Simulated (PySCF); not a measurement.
**C₅H₁₁NO₃Si: full NMR table**

| Quantity | Value |
| --- | --- |
| Formula | C5H11NO3Si |
| SMILES | CC(=O)N[SiH]1OCCCO1 |
| Point group of the computed structure | C1 |
| Degrees of unsaturation | 2 |
| Carbon signals | 4 |
| Proton signals | 7 |

Structure with atom numbers: `[CH3:1][C:2](=[O:3])[NH:4][SiH:5]1[O:6][CH2:7][CH2:8][CH2:9][O:10]1`; H(Xn) means a hydrogen on atom n. Ha(C7), Ha(C8), Ha(C9) are cis to N4 on the ring; Hb(C7), Hb(C8), Hb(C9) are trans to N4 on the ring.

- GFN2-xTB structure
- shieldings: GIAO PBE0/pcSseg-1
- code: PySCF 2.14.0 with density-fitted response routines
- non-relativistic Hamiltonian, fast rotation and ring inversion assumed for equivalent nuclei, one conformer, in vacuum

δ = σ(ref) − σ, references computed at the same level: TMS for ¹H (σ = 31.72 ppm) and ¹³C (σ = 186.93 ppm) and ²⁹Si (σ = 349.16 ppm); ¹⁵N (σ = 267.73 ppm) vs NH3; H2O for ¹⁷O (σ = 336.08 ppm).

```tsv
carbon	δC, type	δH (multiplicity)	HMBC from (2–3 bonds)	span of the C tensor (ppm)
C1	24.8, CH3	1.89 (s)	–	59
C2	177.2, C	–	H(Si5), H(C1)	173
C7/C9	66.9, CH2	Hb(C7) 4.22 (m); Ha(C7) 4.38 (m)	H(Si5), Ha(C7)/Ha(C9), Hb(C7)/Hb(C9), Ha(C8), Hb(C8)	56
C8	36.1, CH2	Hb(C8) 1.26 (m); Ha(C8) 2.17 (m)	Ha(C7)/Ha(C9), Hb(C7)/Hb(C9)	21
```

Other nuclei:
| atoms | nucleus | environment | δ (ppm) | σ (ppm) |
| --- | --- | --- | --- | --- |
| H(Si5) | ¹H | hydrogen on a silicon bonded to N, 2 O, in a 6-membered ring | 5.18 | 26.53 |
| H(N4) | ¹H | hydrogen on an amide-type nitrogen | 4.64 | 27.07 |
| Si5 | ²⁹Si | silicon bonded to N, 2 O, H, in a 6-membered ring | -49.9 | 399.0 |
| N4 | ¹⁵N | amide-type nitrogen | 137.5 | 130.2 |
| O3 | ¹⁷O | amide-type carbonyl oxygen | 455.3 | -119.3 |
| O6/O10 | ¹⁷O | oxygen bonded to C, Si, in a 6-membered ring | 52.4 | 283.7 |

- Carbon types of the structure: 1 × C, 3 × CH2, 1 × CH3, leaving 2 H on heteroatoms.
- δC 177.2: amide carbonyl carbon; lone-pair donation from the attached heteroatom keeps it upfield of a ketone carbonyl.
- δC 66.9: sp3 CH2 bonded to O; deshielded by the electronegative neighbour.
- δC 24.8: methyl carbon α to a carbonyl; α to the electron-withdrawing carbonyl group.
- δH 4.38, 4.22: hydrogen on an sp3 CH2 bonded to O; its carbon carries O, an electronegative neighbour.
- δH 1.89: hydrogen on a methyl carbon α to a carbonyl; α to C=O.

The OH or NH signal is concentration- and solvent-dependent in practice; the value given is the gas-phase one. Shifts are as computed. Against solution values, carbons near 30 ppm lie about +3 ppm off and those near 130 ppm about +5 ppm. Of 1211 compounds with measured shifts, 218 miss one by over three times the rms of a fit or turn the order of signals round; such compounds aren't used in these exercises. Hydrogen bonding in solution shields acid and N–H amide carbonyl oxygens by tens of ppm. Hydrogen bonding in solution deshields acid and N–H amide carbonyl carbons by as much as 10 ppm beyond these values. Unscaled 17O shifts of doubly bonded oxygen tend to come out too high, by tens of ppm or more. Experimental scales use liquid or dissolved standards, which lie at an offset from isolated NH3 (liquid NH3: subtract about 20 ppm) and H2O (liquid H2O: subtract about 36 ppm). Multiplicities follow the n + 1 count of equivalent neighbours, as no J values were calculated; m marks all less simple cases, F and P coupling included.

Run time: the PBE0/pcSseg-1 NMR shielding run behind this (21 atoms in its input) took 1.9 min on one thread of Arm Neoverse N1, with a peak memory of 1.1 GiB. The host was shared with other jobs.
